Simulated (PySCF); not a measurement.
One of the candidates below gave these computed data.

All candidates are C6H11NSi2.

* 13C NMR: chemical shifts (computed TMS as zero) by class: 141.8 (2 C), 135.0 (1 C), 134.8 (1 C), 133.8 (2 C) ppm [GIAO PBE0/pcSseg-1]
* 1H NMR: chemical shifts (computed TMS as zero) by class: 7.80 (2 H), 7.47 (2 H), 7.47 (1 H), 4.84 (2 H), 4.55 (2 H), -0.48 (2 H) ppm [GIAO PBE0/pcSseg-1]
* UV, first state: lowest singlet excitation: 5.13 eV (242 nm, f = 0.007) [TDDFT B3LYP/def2-SVPD]
* Rotational structure: rotational constants A, B, C: 2.113, 0.692, 0.620 GHz [PBE0-D3(BJ)/def2-SVP]
* UV, strongest line: among the 10 lowest singlet transitions: S2 at 5.23 eV (237 nm, f = 0.110) [TDDFT B3LYP/def2-SVPD]
* Dipole: 1.69 D [B3LYP/def2-SVPD]
* Valence photoelectron: vertical ionisation energy: 8.51 eV [ΔSCF B3LYP/def2-SVPD]
* Triplet: lowest triplet excitation (Tamm–Dancoff): 4.00 eV [TDA B3LYP/def2-SVPD]
* Polarisability: 136.0 au [B3LYP/def2-SVPD]
* NMR, other nuclei: isotropic shieldings of nuclei other than C and H, by class: 266 (1 N), 406 (1 Si), 417 (1 Si) ppm [GIAO PBE0/pcSseg-1]

Electronic properties: PySCF, gas phase, density fitting. Levels stand in brackets. One conformer (not necessarily the lowest) at the PBE0-D3(BJ)/def2-SVP geometry, without solvent, vibrations or thermal averaging. Each NMR value is the plain mean over a class of atoms that symmetry, rotation or inversion makes alike.

**Question.** Which candidate is it?
A. `CC(C)[Si@@H](C#N)C#C[SiH3]`
B. `N#C/C=C\C[SiH2]/C=C/[SiH3]`
C. `N[SiH2]c1ccc([SiH3])cc1`
D. `N[SiH2][SiH2]c1ccccc1`

**Answer.** D. It is `N[SiH2][SiH2]c1ccccc1`. Numbering: `[NH2:1][SiH2:2][SiH2:3][c:4]1[cH:5][cH:6][cH:7][cH:8][cH:9]1`. Its formula, C6H11NSi2, gives 4 degrees of unsaturation: 1 ring and 3 π bonds in the structure found (Kekulé form). 6 carbons fall into 4 classes; from least to most shielded: aromatic CH carbon [C5/C9] (141.8 ppm, 2 C), substituted aromatic carbon [C4] (135.0 ppm), aromatic CH carbon [C7] (134.8 ppm), aromatic CH carbon [C6/C8] (133.8 ppm, 2 C). Hydrogen classes from least to most shielded: 2 H on the ortho carbons, C5/C9 (7.80 ppm), 2 H on the meta carbons, C6/C8 (7.47 ppm), 1 H on the para carbon, C7 (7.47 ppm), 2 H on an SiH2 silicon, Si2 (4.84 ppm), 2 H on an SiH2 silicon, Si3 (4.55 ppm), 2 H on a silicon-bound nitrogen, N1 (-0.48 ppm, a mean of values up to 0.6 ppm apart in this geometry). The other shieldings belong to: 266 ppm, silicon-bound nitrogen [N1]; 406 ppm, SiH2 silicon [Si2]; 417 ppm, SiH2 silicon [Si3]. The first electron is taken from the HOMO, whose largest Löwdin shares are 0.19 on the silicon-bound nitrogen, 0.15 on an SiH2 silicon, 0.12 on an SiH2 silicon and 0.10 on the substituted aromatic carbon. The optimised geometry has point group C1 and is an asymmetric top.

The others, at the same levels:
- `CC(C)[Si@@H](C#N)C#C[SiH3]` fails: it has 6 carbon classes against 4; its computed 13C shifts are 124.7 (1 C), 117.4 (1 C), 112.8 (1 C), 17.8 (1 C), 17.6 (1 C), 15.8 (1 C) ppm, 1H shifts are 4.45 (1 H), 4.22 (3 H), 1.31 (3 H), 1.13 (3 H), 0.97 (1 H) ppm and lowest singlet excitation is 5.39 eV (230 nm, f = 0.002) (against 5.13 eV).
- `N[SiH2]c1ccc([SiH3])cc1` fails: its computed 13C shifts are 141.0 (1 C), 140.9 (2 C), 140.1 (2 C), 136.0 (1 C) ppm, 1H shifts are 7.94 (2 H), 7.73 (2 H), 5.24 (2 H), 4.54 (3 H), 0.26 (2 H) ppm and vertical ionisation energy is 8.78 eV (against 8.51 eV).
- `N#C/C=C\C[SiH2]/C=C/[SiH3]` fails: it has 6 carbon classes against 4; its computed 13C shifts are 164.0 (1 C), 161.9 (1 C), 149.2 (1 C), 123.0 (1 C), 104.3 (1 C), 21.6 (1 C) ppm, 1H shifts are 7.54 (1 H), 6.89 (1 H), 6.55 (1 H), 5.05 (1 H), 4.37 (2 H), 4.28 (3 H), 2.29 (2 H) ppm and vertical ionisation energy is 9.21 eV (against 8.51 eV).

Each candidate is one conformer, not necessarily the lowest. The conformers computed, where there is a choice (atom-mapped SMILES and torsion angles):
- `[NH2:1][SiH2:2][SiH2:3][c:4]1[cH:5][cH:6][cH:7][cH:8][cH:9]1`: N1–Si2–Si3–C4 39°, Si2–Si3–C4–C5 -79°, H–N1–Si2–Si3 172°, H–N1–Si2–Si3 -50°
- `[CH3:1][CH:2]([CH3:3])[Si@@H:4]([C:5]#[N:6])[C:7]#[C:8][SiH3:9]`: C1–C2–Si4–C5 -57°
- `[NH2:1][SiH2:2][c:3]1[cH:4][cH:5][c:6]([SiH3:7])[cH:8][cH:9]1`: N1–Si2–C3–C4 -153°, H–N1–Si2–C3 -156°, H–N1–Si2–C3 62°
- `[N:1]#[C:2]/[CH:3]=[CH:4]\[CH2:5][SiH2:6]/[CH:7]=[CH:8]/[SiH3:9]`: C3–C4–C5–Si6 -101°, C4–C5–Si6–C7 59°, C5–Si6–C7–C8 52°

Wall time of the runs with 20 atoms in the input: PBE0/pcSseg-1 NMR shielding (4 runs), 25 s to 1.8 min each; PBE0-D3(BJ)/def2-SVP geometry optimisation, 4.2 min; TDDFT B3LYP/def2-SVPD (4 runs), 4.1 to 17 min each. They ran on one thread of various AMD EPYC and Arm Neoverse processors. Each time covers all that its run computed. The hosts were shared with other jobs.
